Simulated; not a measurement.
cis-Ni(CN)2(CO)2 (NiC4N2O2), relaxed as a singlet with RKS B3LYP-D4/def2-SVP, starting from the GFN2-xTB geometry. Force threshold 0.02 eV/Å.

The restricted singlet is unstable towards broken spin symmetry in Hartree–Fock (as tested in another run); at B3LYP-D4/def2-SVP this wasn't settled. The relaxation made no stability test and no search for a lower SCF solution. No other spin state of charge 0 was run. Another isomer (singlet) lies 0.22 eV lower at PBE0-D4/def2-TZVP; other spin states weren't run for this one.

Start:

```xyz
9

C    -0.4424    1.1944    1.0556
C     1.6020    0.2887    0.3036
C     0.6226   -1.3701   -1.1864
C    -1.8787   -0.2491   -0.2742
N    -0.7090    2.0341    1.7904
N     2.7001    0.5193    0.5422
Ni   -0.1179   -0.1600   -0.1299
O     1.2273   -2.0864   -1.8140
O    -3.0041   -0.1708   -0.2873
```

| step | energy (eV) | largest force component (eV/Å) | SCF passes |
| --- | --- | --- | --- |
| 1 | -52251.7278 | 2.127 | 22 |
| 2 | -52251.8548 | 0.892 | 26 |
| 3 | -52251.9168 | 0.406 | 25 |
| 4 | -52251.9243 | 0.159 | 26 |
| 5 | -52251.9267 | 0.064 | 25 |
| 6 | -52251.9276 | 0.021 | 25 |
| 7 | -52251.9276 | 0.005 | 18 |

Force components are those of the run's own axes.

End:

```xyz
9

C    -0.474    1.286    1.129
C     1.718    0.304    0.330
C     0.599   -1.369   -1.198
C    -1.873   -0.261   -0.298
N    -0.830    2.120    1.859
N     2.855    0.469    0.517
Ni   -0.055   -0.070   -0.064
O     1.056   -2.148   -1.874
O    -2.995   -0.332   -0.401
```

By distances, no bond broke or formed. The bond that changes most is C3–Ni7, from 1.77 to 1.84 Å (atoms count from 1).

No frequencies were taken in this run, so the end may be a saddle point.

Run time 11 s (4 threads of Intel Xeon 6975P-C on a shared host).
